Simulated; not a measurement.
Stepwise reaction of `COB(F)OC` with hydrogen fluoride, as a gas-phase model of exchange steps in deposition or etching. ΔE in kJ/mol; ΔG adds harmonic PBE0-D4 terms to CCSD(T)/CBS, at 1 bar.

Program: an electronic-structure code. Geometries: PBE0-D4/def2-TZVP. ΔE: electronic, gas phase. CCSD(T)/CBS adds triple-zeta CCSD(T) − MP2 to the extrapolated MP2 energy (def2 sets, frozen cores). This one scheme is used for every species. DFT in def2-TZVPP. B3LYP here is the variant with VWN-RPA as its local correlation; programs differ in this. Each species was taken in one conformer, which may not be the lowest.

```csv
step,reaction,PBE-D4,B3LYP-D4,ωB97M-V,CCSD(T)/CBS,ΔG(600 K)
1,`COB(F)OC` + H–F → `COB(F)F` + CH₃OH,-13.0,-13.2,-13.5,-8.6,-13.8
```

(1) Give the row of step 2, `COB(F)F` + H–F → `FB(F)F` + CH₃OH. (Estimate.)

(2) By hand: ΔE of the 2 steps together at CCSD(T)/CBS.

Answers

(1) The calculation gave: 
| step | reaction | PBE-D4 | B3LYP-D4 | ωB97M-V | CCSD(T)/CBS | ΔG(600 K) |
| --- | --- | --- | --- | --- | --- | --- |
| 2 | `COB(F)F` + H–F → `FB(F)F` + CH₃OH | -5.9 | -6.0 | -6.9 | -3.0 | -1.8 |

(2) (-8.6) + (-3.0) = -11.6 kJ/mol, or -5.8 kJ/mol a step.

In ΔE each step is higher than the one before. ΔG lies between -13.8 and -1.8 kJ/mol a step. PBE-D4 differs from CCSD(T)/CBS by -4.4 to -2.9 kJ/mol a step. Isolated molecules leave out the surface, adducts and barriers. Largest T1 diagnostic: 0.012.

Wall-clock times of runs on species here (2 to 12 atoms): PBE0-D4/def2-TZVPP single point (5 runs), 0.15 to 2.8 s each; B3LYP-D4/def2-TZVPP single point (5 runs), 0.25 to 4.1 s each; PBE0-D4/def2-TZVP relaxation (5 runs), 0.76 to 98 s each; PBE0-D4/def2-TZVP vibrational analysis (5 runs), 1.2 s to 3.6 min each. They ran on 2 to 4 threads of Intel Xeon 6975P-C (where recorded). Some hosts were shared, so the times are rough. The program was a development build.
